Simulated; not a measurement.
Results of a calculation; reference values are marked as such.
Problem. Species: Lr20+. Configuration: [Hg] 5f1 7s2 (not the ground configuration). Level of theory: scalar-relativistic Kohn-Sham, LDA (Slater exchange, Perdew-Wang correlation), spin-polarised, spherical densities, finite nucleus; open shells are filled with parallel spins first (spin-orbit coupling, left out, can overturn this in heavy ions); Fermi nuclear charge, rms radius 5.95 fm (estimated from 0.836 A^(1/3) + 0.57 fm) (a radial shooting solver on a logarithmic mesh with Libxc functionals). Some entries of the table are withheld. Estimate them.

orbital,occ.,eigenvalue (eV),<r> (bohr),<r^2> (bohr^2)
1s down,1,-154133.2,0.01143,0.0001871
1s up,1,-154133.2,0.01143,0.0001871
2s up,1,-30561.63,0.04794,0.002751
2s down,1,-30561.61,0.04794,0.002751
2p up,3,-24323.57,0.04635,0.002642
2p down,3,-24323.55,0.04635,0.002642
3s up,1,-8355.719,0.1242,0.01770
3s down,1,-8355.431,0.1242,0.01770
3p up,3,-6666.556,0.1312,0.02000
3p down,3,-6666.251,0.1312,0.02000
3d up,5,-5449.796,0.1201,0.01685
3d down,5,-5449.544,0.1201,0.01685
4s up,1,-2618.380,0.2655,0.07955
4s down,1,-2618.175,0.2655,0.07955
4p up,3,-2067.588,0.2911,0.09618
4p down,3,-2067.392,0.2911,0.09617
4d up,5,-1603.485,0.3001,0.1034
4d down,5,-1603.265,0.3001,0.1034
4f up,7,-1145.209,0.2875,0.09557
4f down,7,-1144.909,0.2875,0.09554
5s up,1,-970.9368,0.5252,0.3078
5s down,1,-970.0775,0.5250,0.3076
5p up,3,-784.6592,0.5891,0.3882
5p down,3,-783.6535,0.5889,0.3880
5d up,5,-613.1346,0.6512,0.4772
5d down,5,-612.0613,0.6511,0.4771
6s up,1,-465.4310,0.9595,1.020
6s down,1,-464.5635,0.9603,1.022
5f up,1,-445.9920,0.7312,(1)
5f down,0,-444.9108,0.7313,(2)
6p up,0,-395.3672,1.075,1.283
6p down,0,-394.6715,1.077,1.286
6d up,0,(3),1.208,1.626
6d down,0,(4),1.210,1.630
7s up,1,(5),1.559,2.689
7s down,1,(6),1.560,2.693

Solution. 
(1) 5f up <r^2> (bohr^2): 0.6077
(2) 5f down <r^2> (bohr^2): 0.6081
(3) 6d up eigenvalue (eV): -326.1263
(4) 6d down eigenvalue (eV): -325.6112
(5) 7s up eigenvalue (eV): -275.5893
(6) 7s down eigenvalue (eV): -275.3443

Cost: the calculation behind this took 0.32 s of wall time on one thread (processor not recorded).
